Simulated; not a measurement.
Reactions of CH₇AlFNSi, SMILES `[CH3][Al]([F])[NH][SiH3]`.

Calculated with an electronic-structure code (gas phase, PBE0-D4/def2-TZVP geometries, no zero-point term in ΔE). CBS: MP2 limit from def2 TZ/QZ plus the TZ coupled-cluster correction, frozen cores. This one scheme is used for every species. Functionals use def2-TZVPP. B3LYP here is the variant with VWN-RPA as its local correlation; programs differ in this. For Ga, Ge outer-core shells are correlated without core-valence functions, which leaves a few kJ/mol of doubt a bond. Scalar relativity is left out up to krypton. One conformer a species, not always the lowest.

| reaction | MP2/CBS(def2) (kJ/mol) | B3LYP-D4 (kJ/mol) |
| --- | --- | --- |
| `[CH3][Al]([F])[NH][SiH3]` + `[OH][Ga]([OH])[Cl]` → `C[O][Ga]([OH])[Cl]` + `[F][AlH][NH][SiH3]` | 116 | 102 |
| `[CH3][Al]([F])[NH][SiH3]` + `[OH][GeH3]` → `[CH3][Al]([F])[O][GeH3]` + `N[SiH3]` | -51 | -52 |
| `[CH3][Al]([F])[NH][SiH3]` + CH₃NH₂ → `C[NH][Al]([CH3])[F]` + `N[SiH3]` | 15 | 13 |
| `[CH3][Al]([F])[NH][SiH3]` + `FCCF` → `[CH3][Al]([F])[CH2]F` + `FCN[SiH3]` | 147 | 134 |
| `[CH3][Al]([F])[NH][SiH3]` + `O[SiH](Cl)Cl` → `[CH3][Al]([OH])[F]` + `[SiH3]N[SiH](Cl)Cl` | -6 | -4 |
| `[CH3][Al]([F])[NH][SiH3]` + CH₃OH → `C[O][Al]([CH3])[F]` + `N[SiH3]` | -31 | -35 |
| `[CH3][Al]([F])[NH][SiH3]` + `CBBF` → `C[BH][Al]([CH3])[F]` + `FBN[SiH3]` | -13 | -17 |
| `[CH3][Al]([F])[NH][SiH3]` + `C1=CS[SiH2]1` → `C[SiH]1C=CS1` + `[F][AlH][NH][SiH3]` | -5 | -2 |

**Question.** Give the CCSD(T)/CBS values in the same order. (Estimate.)

**Answer.** Computed: 109, -50, 15, 143, -3, -30, -16, -3 kJ/mol.

Largest T1 diagnostic: 0.013, for `C[O][Ga]([OH])[Cl]`.

Wall times of runs on species here (6 to 12 atoms): PBE0-D4/def2-TZVPP single point (22 runs), 0.4 to 8.5 s each; PBE0-D4/def2-TZVP vibrational analysis (17 runs), 11 s to 2.9 min each. They ran on 2 to 4 threads of various AMD EPYC, Arm Neoverse and Intel Xeon processors (where recorded). Some hosts were shared, so the times are rough. The program was a development build.
